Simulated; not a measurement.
The numbers below are computed, except where a source is named.
Task: Isoelectronic series with 6 electrons, all held in the configuration [He] 2s2 2p2, which need not be the ground one along the series. Code: a radial shooting solver on a logarithmic mesh with Libxc functionals. Model: scalar-relativistic Kohn-Sham, PBE, spin-polarised, spherical densities, point nucleus; open shells are filled with parallel spins first (spin-orbit coupling, left out, can overturn this in heavy ions). Total energies (hartree) and mean radii <r> (bohr) (* marks an orbital that is empty in some or all of the ions):

ion,E (hartree),3s down*,3s up*,2p down*,2p up,2s down
Ta67+,-8372.4974,0.1789,0.1786,0.06758,0.06744,0.07635
Re69+,-8887.4232,0.1730,0.1727,0.06550,0.06537,0.07376
Ir71+,-9422.1901,0.1675,0.1672,0.06353,0.06341,0.07129
Au73+,-9977.4661,0.1621,0.1619,0.06166,0.06155,0.06893
Tl75+,-10553.9779,0.1570,0.1568,0.05988,0.05977,0.06667
Bi77+,-11152.5178,0.1522,0.1520,0.05819,0.05808,0.06451
At79+,-11773.9523,0.1475,0.1473,0.05657,0.05647,0.06243
Fr81+,-12419.2316,0.1431,0.1429,0.05502,0.05493,0.06043
Ac83+,-13089.4007,0.1388,0.1386,0.05355,0.05346,0.05850
Pa85+,-13785.6136,0.1346,0.1345,0.05213,0.05205,0.05664
Np87+,-14509.1492,0.1307,0.1305,0.05077,0.05070,0.05485
Am89+,-15261.4309,0.1268,0.1266,0.04947,0.04940,0.05311
Bk91+,-16044.0505,0.1231,0.1229,0.04822,0.04815,0.05142
Md95+,-17707.6947,0.1160,0.1158,0.04586,0.04580,0.04819
Lr97+,-18593.0446,0.1126,0.1124,0.04475,0.04468,0.04663
Db99+,-19517.4858,0.1092,0.1091,0.04367,0.04361,0.04511
Bh101+,-20484.0671,0.1060,0.1059,0.04263,0.04258,0.04362
Mt103+,-21496.3439,0.1028,0.1027,0.04163,0.04158,0.04216
Rg105+,-22558.5055,0.09973,0.09962,0.04066,0.04061,0.04073
Mc109+,-24853.5106,0.09367,0.09357,0.03882,0.03878,0.03791
Ts111+,-26099.8188,0.09069,0.09060,0.03794,0.03790,0.03652

Estimate the row of Es93+.

Result: E (hartree) -16858.7974; 3s down* 0.1195; 3s up* 0.1193; 2p down* 0.04702; 2p up 0.04695; 2s down 0.04978.

Run times: 22 timed runs behind this took 0.09 to 0.11 s of wall time each (median 0.1 s), on one thread (processor not recorded).
